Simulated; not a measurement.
A set of 12 reactions (ligand exchange), with CCSD(T)/CBS values in kJ/mol:

```csv
reaction,ΔE
`O[SiH2][SiH](S)Cl` + `SS` → `O[SiH2]SS` + `S[SiH2]Cl`,-73.8
`N[SiH2]CBCl` + `B[TeH]` → `B[Te][SiH2]N` + `CBCl`,-45.4
`[SiH3]C1N=[C]1[ZnH]` + `BNC` → `B[N](C)[ZnH]` + `[SiH3]C1C=N1`,6.7
`[CH3][Ge]([F])([F])[F]` + NH₃ → `[CH3][Ge]([NH2])([F])[F]` + H–F,43.5
`C[O][Au]` + HCl → `[Cl][Au]` + CH₃OH,-128.8
`[SiH3][SiH2][NH][GeH3]` + `O[SiH2]S` → `[SiH3][SiH2]O[SiH2]S` + `[NH2][GeH3]`,-44.9
`[AlH2][O][SiH2][AlH2]` + HBr → `[AlH2][O][SiH2]Br` + `[AlH3]`,-118.4
`B[CH]([SiH3])[ZnH]` + `O[SiH2]F` → `F[SiH2][O][ZnH]` + `BC[SiH3]`,-51.3
`O[CH2][GeH2][SiH3]` + `N=C=O` → `O=C=N[SiH3]` + `O[CH2][GeH3]`,-68.9
`[SiH3]N[SiH2]Br` + H₂S → `[SiH3]N[SiH2]S` + HBr,40.5
`[BH2][Al]([CH3])[CH3]` + NH₃ → `[BH2][Al]([CH3])[NH2]` + CH₄,-104.2
`[CH3][SnH]([F])[SH]` + `CC(C)(C)N` → `[CH3][SnH]([F])[NH]C(C)(C)C` + H₂S,61.2
```

Gas-phase electronic energies from the program, PBE0-D4/def2-TZVP geometries. CBS: MP2 limit from def2 TZ/QZ plus the TZ coupled-cluster correction, frozen cores. This one scheme is used for every species. Functionals use def2-TZVPP. B3LYP here is the variant with VWN-RPA as its local correlation; programs differ in this. Elements past krypton have def2 core potentials. For Au, Br, Ge, Sn, Te outer-core shells are correlated without core-valence functions, which leaves a few kJ/mol of doubt a bond. Scalar relativity is left out up to krypton. One conformer a species, not always the lowest.

**Question.** Give the mean, mean absolute and largest difference (level minus CCSD(T)/CBS, kJ/mol) for: PBE-D4, r2SCAN-D4, PBE0-D4, B3LYP-D4, ωB97M-V, B2PLYP, r2SCAN, MP2/def2-TZVPP, SCS-MP2/def2-TZVPP, CCSD/def2-TZVPP, CCSD(T)/def2-TZVPP, HF/def2-QZVPP, MP2/def2-QZVPP, CCSD/CBS(def2). (Estimate.)

**Answer.** The program gave:
```json
{"level": "PBE-D4", "mean": "8.6", "mean absolute": "10.2", "largest": "20.3"}
{"level": "r2SCAN-D4", "mean": "4.0", "mean absolute": "4.7", "largest": "15.6"}
{"level": "PBE0-D4", "mean": "4.7", "mean absolute": "6.3", "largest": "12.0"}
{"level": "B3LYP-D4", "mean": "2.0", "mean absolute": "4.3", "largest": "8.0"}
{"level": "ωB97M-V", "mean": "0.5", "mean absolute": "3.8", "largest": "-10.5"}
{"level": "B2PLYP", "mean": "1.1", "mean absolute": "4.1", "largest": "10.7"}
{"level": "r2SCAN", "mean": "4.2", "mean absolute": "4.8", "largest": "15.1"}
{"level": "MP2/def2-TZVPP", "mean": "-1.4", "mean absolute": "3.6", "largest": "-8.0"}
{"level": "SCS-MP2/def2-TZVPP", "mean": "-1.6", "mean absolute": "3.8", "largest": "-11.6"}
{"level": "CCSD/def2-TZVPP", "mean": "0.4", "mean absolute": "2.6", "largest": "6.6"}
{"level": "CCSD(T)/def2-TZVPP", "mean": "1.6", "mean absolute": "2.6", "largest": "7.5"}
{"level": "HF/def2-QZVPP", "mean": "-7.3", "mean absolute": "17.2", "largest": "-49.0"}
{"level": "MP2/def2-QZVPP", "mean": "-2.5", "mean absolute": "3.5", "largest": "-11.3"}
{"level": "CCSD/CBS(def2)", "mean": "-1.2", "mean absolute": "2.5", "largest": "-9.4"}
```

The largest T1 diagnostic in the set is 0.033, for `C[O][Au]` (customary mark 0.02).

CCSD(T)/CBS is a level of theory with its own doubt, and the functionals carry their triple-zeta basis error, so these figures describe this set and don't rank the functionals.

Wall-clock times of runs on species here (2 to 22 atoms): PBE-D4/def2-TZVPP single point (45 runs), 0.2 to 6.5 s each on 2 to 6 threads, plus one NVIDIA H100 GPU for one of the runs; B3LYP-D4/def2-TZVPP single point (45 runs), 0.25 to 11 s each on 2 to 6 threads, plus one NVIDIA H100 GPU for one of the runs; B97M-V/def2-TZVPP single point (36 runs), 0.45 to 14 s each on 2 to 6 threads, plus one NVIDIA H100 GPU for one of the runs; CCSD(T)/def2-QZVPP single point (12 runs), 0.75 s to 7.5 min each on 2 threads, plus one NVIDIA H100 GPU for one of the runs; MP2/def2-QZVPP single point (29 runs), 4.6 to 42 s each on 2 to 6 threads, plus one NVIDIA H100 GPU for one of the runs; PBE0-D4/def2-TZVP vibrational analysis (35 runs), 1.2 s to 5.1 min each on 2 to 4 threads. They ran on various AMD EPYC, Arm Neoverse and Intel Xeon processors (where recorded). Some hosts and some GPUs were shared, so the times are rough. The program was a development build.
